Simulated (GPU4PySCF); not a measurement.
Ga2(mu-OMe)2(Me)4 (C6H18Ga2O2), SMILES [CH3][Ga]([O]C)[CH3].[CH3][Ga]([CH3])[O]C (of the two monomers; the molecule is their bridged dimer), neutral, multiplicity 1. Atoms are numbered in the order given.

```xyz
28

Ga     0.0000     0.0000     1.4717
Ga     0.0000     0.0000    -1.4717
O     -0.9372     0.8953     0.0000
C     -1.1129     2.3014     0.0000
H     -1.6778     2.6042     0.8864
H     -1.6778     2.6042    -0.8864
H     -0.1528     2.8283     0.0000
C      1.1984     1.3149     2.3109
H      1.8627     0.8351     3.0340
H      1.8202     1.8026     1.5560
H      0.6385     2.0890     2.8428
C     -1.1984    -1.3149     2.3109
H     -0.6385    -2.0890     2.8428
H     -1.8627    -0.8351     3.0340
H     -1.8202    -1.8026     1.5560
O      0.9372    -0.8953     0.0000
C      1.1129    -2.3014     0.0000
H      1.6778    -2.6042    -0.8864
H      0.1528    -2.8283     0.0000
H      1.6778    -2.6042     0.8864
C      1.1984     1.3149    -2.3109
H      1.8627     0.8351    -3.0340
H      0.6385     2.0890    -2.8428
H      1.8202     1.8026    -1.5560
C     -1.1984    -1.3149    -2.3109
H     -0.6385    -2.0890    -2.8428
H     -1.8202    -1.8026    -1.5560
H     -1.8627    -0.8351    -3.0340
```

Coordinates come from a ωB97X-D3(BJ)/def2-TZVP optimisation. The isomer is the one that the SMILES or the coordinates give; other isomers of the formula were not compared. The values are those of a single conformer.

Computed with GPU4PySCF with B3LYP/def2-TZVPD.

Mulliken values depend strongly on the basis, most of all with diffuse functions as here. Atomic charges (e):

```
atom  meta-Löwdin   MBIS  Mulliken
----  -----------  -----  --------
Ga1          0.77   1.39      0.19
Ga2          0.77   1.39      0.19
O3          -0.53  -0.70     -0.17
C4          -0.11  -0.02     -0.56
H5           0.11   0.08      0.23
H6           0.11   0.08      0.23
H7           0.10   0.09      0.30
C8          -0.58  -1.14     -0.97
H9           0.12   0.23      0.30
H10          0.12   0.23      0.27
H11          0.12   0.22      0.30
C12         -0.58  -1.14     -0.97
H13          0.12   0.22      0.30
H14          0.12   0.23      0.30
H15          0.12   0.23      0.27
O16         -0.53  -0.70     -0.17
C17         -0.11  -0.02     -0.56
H18          0.11   0.08      0.23
H19          0.10   0.09      0.30
H20          0.11   0.08      0.23
C21         -0.58  -1.14     -0.97
H22          0.12   0.23      0.30
H23          0.12   0.22      0.30
H24          0.12   0.23      0.27
C25         -0.58  -1.14     -0.97
H26          0.12   0.22      0.30
H27          0.12   0.23      0.27
H28          0.12   0.23      0.30
```
